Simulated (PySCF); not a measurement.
The 11-electron isoelectronic series, spin-free X2C

Calculated with PySCF 2.14 from differences of total energies of unrestricted determinants, without spin-orbit coupling. Each ion has its own even-tempered basis scaled to its charge (22s14p6d6f for the first); frozen: 1s2. Ionisation energies in eV, correlation energies of the ion in mhartree.

| ion | configuration | UHF | LDA | PBE | PBE0 | r2SCAN | MP2 (outer shells) | CCSD (outer shells) | E_corr MP2 | E_corr CCSD(T) | NIST (with spin-orbit, Breit and QED) |
| --- | --- | --- | --- | --- | --- | --- | --- | --- | --- | --- | --- |
| Mg⁺ | [Ne] 3s1 (2S) | 14.745 | 15.375 | 15.361 | 15.255 | 15.041 | 15.007 | n/a | -293.8 | n/a | 15.035 |
| Ca⁹⁺ | [Ne] 3s1 (2S) | 210.73 | 212.13 | 212.45 | 212.10 | 211.06 | 211.26 | 211.26 | -305.9 | -310.3 | 211.28 (s) |
| Ni¹⁷⁺ | [Ne] 3s1 (2S) | 606.38 | 608.23 | 609.08 | 608.50 | 606.46 | 606.98 | 606.99 | -314.2 | -317.3 | 607.02 (s) |
| Kr²⁵⁺ | [Ne] 3s1 (2S) | 1204.5 | 1206.7 | 1208.2 | 1207.3 | 1204.3 | 1205.1 | 1205.1 | -320.9 | -323.2 | 1205.2 (s) |
| Rh³⁴⁺ | [Ne] 3s1 (2S) | 2128.4 | 2131.0 | 2133.3 | 2132.1 | 2127.9 | 2129.1 | 2129.1 | -327.4 | -329.2 | 2129.22 ± 0.07 (s) |
| I⁴²⁺ | [Ne] 3s1 (2S) | 3184.7 | 3187.6 | 3190.6 | 3189.3 | 3184.0 | 3185.4 | 3185.4 | -334.0 | -335.5 | 3185.5 ± 0.5 (s) |
| Pm⁵⁰⁺ | [Ne] 3s1 (2S) | 4477.6 | 4480.7 | 4484.6 | 4483.0 | 4476.6 | 4478.3 | 4478.3 | -341.5 | -342.8 | 4476 ± 4 (t) |
| Tm⁵⁸⁺ | [Ne] 3s1 (2S) | 6025.9 | 6029.3 | 6034.2 | 6032.2 | 6024.8 | 6026.7 | 6026.7 | -350.1 | -351.1 | 6023 ± 6 (t) |
| Ir⁶⁶⁺ | [Ne] 3s1 (2S) | 7855.9 | 7859.5 | 7865.5 | 7863.2 | 7854.6 | 7856.7 | 7856.7 | -360.2 | -361.1 | 7850 ± 40 (t) |
| At⁷⁴⁺ | [Ne] 3s1 (2S) | 10003.2 | 10007.1 | 10014.4 | 10011.7 | 10001.9 | 10004.0 | 10004.0 | -372.3 | -373.0 | 9990 ± 90 (t) |
| Np⁸²⁺ | [Ne] 3s1 (2S) | 12515.8 | 12520.0 | 12528.9 | 12525.7 | 12514.8 | 12516.7 | 12516.7 | -386.9 | -387.5 | 12500 ± 170 (t) |
| Md⁹⁰⁺ | [Ne] 3s1 (2S) | 15460.9 | 15465.3 | 15476.2 | 15472.5 | 15460.3 | 15461.8 | 15461.8 | -405.1 | -405.6 | 15400 ± 300 (t) |
| Mt⁹⁸⁺ | [Ne] 3s1 (2S) | 18937.0 | 18941.5 | 18955.2 | 18950.7 | 18937.3 | 18938.0 | 18938.0 | -428.3 | -428.5 | 18900 ± 500 (t) |

Each ion has its own basis, so a series isn't perfectly smooth.

NIST values marked (s) are semi-empirical, (t) theoretical. Open shells are high-spin determinants of the terms that Hund's rules give.
